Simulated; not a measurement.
All-electron atom: neutral tennessine in [Rn] 5f14 6d10 7s2 7p5 (a chosen configuration; the ground configuration is not known). All-electron calculation, scalar-relativistic Kohn-Sham, SOGGA, spin-polarised, spherical densities, point nucleus; open shells are filled with parallel spins first (spin-orbit coupling, left out, can overturn this in heavy ions). Program: a radial shooting solver on a logarithmic mesh with Libxc functionals.

Normalised radial functions P(r) = r R(r), r in bohr:

```
   r/bohr * 6d up, o 7p up (the largest magnitude, 0.934, reaches the edge; | marks zero, & curves that meet)
 0.001114                             &
 0.001785                             &
 0.002885                             &
 0.004625                             *o
 0.007475                             *o
  0.01198                             |*o
  0.01937                             | &
  0.03105                             | o *
  0.05018                            o|      *
  0.08044                          o  |      *
     0.13                         *   |o
   0.2084                   *         |   o
   0.3368                        o    |        *
     0.54                            o|          *
   0.8727        *                    |        o
    1.399  *                    o     |
    2.261         o         *         |
    3.625               o            *|
    5.858                         o   *
    9.391                             &
```

6d up: eigenvalue -31.023 eV, 3 radial nodes at r = 0.112, 0.281, 0.645 bohr, <r> = 1.35 bohr, 90 % of the charge inside 1.98 bohr. 7p up: eigenvalue -6.339 eV, 5 radial nodes at r = 0.0425, 0.120, 0.266, 0.549, 1.22 bohr, <r> = 2.84 bohr, 90 % of the charge inside 4.21 bohr.

The run behind this took 0.43 s (wall time) on one thread (processor not recorded).
